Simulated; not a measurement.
Q: These are the eigenvalues of the occupied orbitals of an atom or ion with whole-number occupations (eV). All-electron calculation, Dirac Kohn-Sham, PBE, spin-unpolarised, spherical densities, point nucleus. Program: a radial shooting solver on a logarithmic mesh with Libxc functionals.

1s1/2: -135508.9
2s1/2: -25977.36
2p1/2: -25086.72
2p3/2: -19813.61
3s1/2: -6728.702
3p1/2: -6326.503
3p3/2: -5091.175
3d3/2: -4475.977
3d5/2: -4235.435
4s1/2: -1816.999
4p1/2: -1632.973
4p3/2: -1300.659
4d3/2: -1014.659
4d5/2: -955.1226
4f5/2: -578.4481
4f7/2: -562.1258
5s1/2: -456.7319
5p1/2: -382.0034
5p3/2: -297.1671
5d3/2: -188.6034
5d5/2: -175.8649
6s1/2: -105.7246
6p1/2: -82.2747
6p3/2: -66.5561
5f5/2: -56.6877
5f7/2: -54.7357
7s1/2: -35.4915

Which element is it, and in what charge state? The configuration may be excited. Open shells, if any, are shared by 2j + 1.

A: Z = 98, californium, charge +4: Cf4+ in [Rn] 5f7 7s1. The list shows which subshells hold electrons but not how many an open one holds; the 1s level, -4979.9 hartree, gives Z - s = 99.8 by -(Z - s)^2/2, which with screening and relativity narrows Z to a few neighbours, and the depths of the outer levels then fix element, charge and occupations together.

Timing: the calculation behind this took 0.23 s (wall time) on one thread of Arm Neoverse V2. The host was shared with other jobs, which can slow a run.
